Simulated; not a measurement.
Results of a calculation; reference values are marked as such.
Hs, configuration [Rn] 5f14 6d6 7s2.

Level of theory: scalar-relativistic Kohn-Sham, LDA (Slater exchange, Perdew-Wang correlation), spin-polarised, spherical densities, finite nucleus; open shells are filled with parallel spins first (spin-orbit coupling, left out, can overturn this in heavy ions); Fermi nuclear charge, rms radius 5.97 fm (estimated from 0.836 A^(1/3) + 0.57 fm) (a radial shooting solver on a logarithmic mesh with Libxc functionals).

Energy parts (eV):
total: -1156624.42
kinetic: 1484790.98
electron-nucleus: -3041946.27
Hartree: 417310.93
exchange-correlation: -16780.07

Orbitals (lengths in bohr, moments of r in powers of bohr; r(90%) holds 90 % of the orbital's charge):
orbital,occ.,eigenvalue (eV),<r>,r(90%)
1s up,1,-173999.9,0.01052,0.0199
1s down,1,-173999.9,0.01052,0.0199
2s up,1,-34792.38,0.04411,0.0696
2s down,1,-34792.28,0.04411,0.0696
2p up,3,-26822.74,0.04360,0.0717
2p down,3,-26822.65,0.04359,0.0717
3s up,1,-9222.848,0.1147,0.169
3s down,1,-9222.802,0.1147,0.169
3p up,3,-7084.117,0.1232,0.185
3p down,3,-7084.071,0.1232,0.185
3d up,5,-5679.157,0.1133,0.175
3d down,5,-5679.087,0.1133,0.175
4s up,1,-2572.525,0.2451,0.350
4s down,1,-2572.442,0.2451,0.350
4p up,3,-1879.156,0.2722,0.392
4p down,3,-1879.075,0.2722,0.392
4d up,5,-1344.343,0.2809,0.413
4d down,5,-1344.250,0.2809,0.413
4f up,7,-832.1207,0.2680,0.408
4f down,7,-832.0335,0.2680,0.408
5s up,1,-637.9661,0.4871,0.685
5s down,1,-637.7865,0.4871,0.685
5p up,3,-409.1199,0.5600,0.793
5p down,3,-408.9491,0.5599,0.793
5d up,5,-218.0278,0.6370,0.920
5d down,5,-217.8342,0.6367,0.919
6s up,1,-105.2412,1.027,1.45
6s down,1,-104.3768,1.023,1.44
6p up,3,-47.9939,1.297,1.86
6p down,3,-46.4777,1.289,1.85
5f up,7,-43.0963,0.8037,1.23
5f down,7,-42.6604,0.7998,1.22
7s up,1,-8.4899,2.736,4.01
7s down,1,-7.0568,2.850,4.23
6d up,5,-6.1064,2.061,3.20
6d down,1,-4.2775,2.140,3.40

The highest occupied level is 6d down at -4.277 eV. The electron density at the nucleus is 2.807e+07 e/bohr^3 (large components only). Summed over all electrons, <r^2> = 82.83 bohr^2, which gives a Langevin (diamagnetic) susceptibility term of -65.6 x 10^-6 cm^3/mol. Spin moment in Bohr magnetons: 4. The spin density at the nucleus is 10.0 e/bohr^3 (1s -0.8, 2s -5.3, 3s 1.6, 4s 2.1, 5s -0.1, 6s -95.9, 7s 108.5). For comparison, the ionisation energy in NIST's Atomic Spectra Database is 7.6 eV (semi-empirical). In exact Kohn-Sham theory the highest level is minus the ionisation energy, but local and semilocal functionals leave it too shallow, through self-interaction and a potential that decays too fast; potentials with the right tail come closer. The density falls to 0.001 e/bohr^3 at r = 4.61 bohr.

The run behind this needed 0.45 s (wall time) on one thread (processor not recorded).
